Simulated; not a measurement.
All-electron atom: Ds17+ in [Hg] 5f(5/2: 6, 7/2: 6) 6p(1/2: 1, 3/2: 0) (not the ground configuration). Calculated with a radial shooting solver on a logarithmic mesh with Libxc functionals: Dirac Kohn-Sham, PBE, spin-unpolarised, spherical densities, finite nucleus; Fermi nuclear charge, rms radius 6.05 fm (estimated from 0.836 A^(1/3) + 0.57 fm).

Radial electron density D(r) = 4 pi r^2 rho(r):

r (bohr),D(r) (e/bohr)
0.0005255,32.55
0.0006953,44.74
0.00092,60.40
0.001227,80.53
0.001624,103.9
0.002148,130.0
0.002842,156.6
0.003791,180.1
0.005016,194.1
0.006637,195.1
0.008852,183.0
0.01171,168.1
0.0155,166.4
0.02067,188.4
0.02735,216.6
0.03618,217.5
0.04788,190.8
0.06386,189.7
0.08449,221.8
0.1118,204.8
0.1491,156.3
0.1973,169.8
0.261,153.8
0.3482,84.46
0.4606,68.70
0.6095,62.74
0.8064,35.02
1.076,10.92
1.423,1.616
1.883,0.07596
2.511,0.0006176

D(r) has 5 maxima, at r = 0.00589, 0.0318, 0.0915, 0.217, 0.503 bohr, and minima at 0.0139, 0.0557, 0.159, 0.436 bohr, inside which lie 2.23, 10.57, 30.44, 63.84 electrons.

Run time: the calculation behind this took 0.15 s of wall time on one thread (processor not recorded).
